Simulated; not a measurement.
Starting geometry of a relaxation: Al2H4, start arrangement: trans-bent.

```xyz
6

Al     0.0000     0.0000    -1.2100
Al     0.0000     0.0000     1.2100
H     -0.8360     1.1552    -1.7420
H     -0.8360    -1.1552    -1.7420
H      0.8360     1.1552     1.7420
H      0.8360    -1.1552     1.7420
```
Charge 0, spin multiplicity 1.

Task: Where does a relaxation with PBE/def2-TZVP, restricted take it?

Result: After 6 energy evaluations the energy has fallen by 49.7 kcal/mol and the network of the start is kept, and the end is planar, 5 bonds (2 Al with 3 neighbours). The end point (D2h): first-order saddle, 159i cm⁻¹. The lowest imaginary mode moves mainly H4, H3, H6, H5.
Pushed off the saddle, the structure relaxes by a further 1.91 kcal/mol and now the bonds are those of the previous point: three-dimensional, 5 bonds (2 Al with 3 neighbours) (now against before: another conformation, H–Al–Al–H torsions 90° against 0/180°). The end point (D2d): minimum.

Final geometry:
Bonds (Å): Al1–Al2 2.595, Al1–H3 1.607, Al1–H4 1.607, Al2–H5 1.607, Al2–H6 1.607; angles (°): Al2–Al1–H3 122.0, Al2–Al1–H4 122.0, H3–Al1–H4 116.0, Al1–Al2–H5 122.0, Al1–Al2–H6 122.0, H5–Al2–H6 116.0.

Bonds are judged by distance (1.2 times the sum of covalent radii, 1.32 for bridging hydrogen, 1.5 where pieces are held stiffly; atoms across a flat four-ring of two O, N, S or halogen bridges, and doubly bridged s-block atoms, are not joined).
